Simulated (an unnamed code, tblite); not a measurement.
Species of one formula, Ir₂C₈O₈ (singlet), each relaxed with PBE-D4/def2-SVP in the unnamed code.

In the def2 sets Ir takes a core potential; there is no spin–orbit coupling. The xTB rows come from tblite. Correlated methods freeze 16 core orbitals; core or outer-core shells of Ir are correlated, in sets that lack core-valence functions. Single mean-field runs in def2-TZVP are fitted with def2-universal-jkfit.

A: At MP2/def2-TZVP the test of the restricted singlet for broken spin symmetry was undecided. B: At CCSD(T)/def2-SVP, MP2/def2-TZVP the test of the restricted singlet for broken spin symmetry was undecided.

Other spin states weren't relaxed.

A: Ir2(CO)8 unbridged (Ir2C8O8)

B: Ir2(CO)8 bridged (Ir₂C₈O₈)

Estimate which lies lowest at each level, and how far above it the others are (kcal/mol).


```tsv
level	A	B
GFN1-xTB	0.0	23.3
GFN2-xTB	0.0	8.9
HF/def2-SVP	0.0	17.4
HF/def2-TZVP	0.0	19.3
PBE-D4/def2-SVP	0.0	2.9
PBE-D4/def2-TZVP	0.0	3.6
r2SCAN-D4/def2-TZVP	0.0	4.4
PBE0-D4/def2-SVP	0.0	4.4
PBE0-D4/def2-TZVP	0.0	5.5
BHLYP-D4/def2-TZVP	0.0	10.0
MP2/def2-SVP	0.0	0.0
MP2/def2-TZVP	1.9	0.0
CCSD/def2-SVP	0.0	7.3
CCSD(T)/def2-SVP	0.0	5.5
```
Point groups (tolerance 0.1 Å): A D2d, B not assigned.

Hardware: 20 runs behind this (inputs of 18 atoms), on 1 to 2 threads of AMD EPYC 7R13, plus one NVIDIA H100 GPU for 16 of the runs. The unnamed code was a development build.
